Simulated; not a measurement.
Species: He+. Configuration: 2s1 (not the ground configuration). Method: scalar-relativistic Kohn-Sham, r2SCAN, spin-unpolarised, spherical densities, finite nucleus; meta-GGA in the generalised Kohn-Sham scheme; Gaussian nuclear charge, rms radius 1.6755 fm; without spin polarisation the odd electron is poorly described; computed with a radial shooting solver on a logarithmic mesh with Libxc functionals.

Normalised radial functions P(r) = r R(r), r in bohr:

r,2s
0.06489,0.1114
0.08654,0.1420
0.1145,0.1770
0.1527,0.2172
0.2037,0.2583
0.2717,0.2934
0.3595,0.3110
0.4794,0.2958
0.6395,0.2278
0.8461,0.0970
1.128,-0.1025
1.505,-0.3386
2.007,-0.5398
2.656,-0.6166
3.543,-0.5246
4.725,-0.3155
6.252,-0.1278
8.338,-0.0300

2s: eigenvalue -10.445 eV, 1 radial node at r = 0.983 bohr, <r> = 3.02 bohr, 90 % of the charge inside 4.58 bohr.

The run behind this needed 0.03 s (wall time) on one thread (processor not recorded).
